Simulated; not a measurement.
Values are calculated unless marked as measured or tabulated.
Task: These are the eigenvalues of the occupied orbitals of an atom or ion with whole-number occupations (Ry). Code: a radial shooting solver on a logarithmic mesh with Libxc functionals. Model: Dirac Kohn-Sham, relativistic LDA (MacDonald-Vosko exchange, VWN5 correlation), spin-unpolarised, spherical densities, finite nucleus; Fermi nuclear charge, rms radius of each element as measured or else 0.836 A^(1/3) + 0.57 fm.

| orbital | eigenvalue |
|---|---|
| 1s1/2 | -9529.488 |
| 2s1/2 | -1949.310 |
| 2p1/2 | -1890.950 |
| 2p3/2 | -1548.362 |
| 3s1/2 | -624.2019 |
| 3p1/2 | -597.5032 |
| 3p3/2 | -516.3546 |
| 3d3/2 | -474.4783 |
| 3d5/2 | -458.2729 |
| 4s1/2 | -271.5253 |
| 4p1/2 | -259.4156 |
| 4p3/2 | -234.0075 |
| 4d3/2 | -215.1842 |
| 4d5/2 | -210.1752 |
| 4f5/2 | -187.4171 |

Which element is it, and in what charge state? The configuration may be excited. Open shells, if any, fill j = l - 1/2 first.

Result: Z = 96, curium, charge +49: Cm49+ in [Kr] 4d10 4f1. The list shows which subshells hold electrons but not how many an open one holds; the 1s level, -4764.7 hartree, gives Z - s = 97.6 by -(Z - s)^2/2, which with screening and relativity narrows Z to a few neighbours, and the depths of the outer levels then fix element, charge and occupations together.

Cost: the calculation behind this took 0.13 s (wall time) on one thread (processor not recorded).
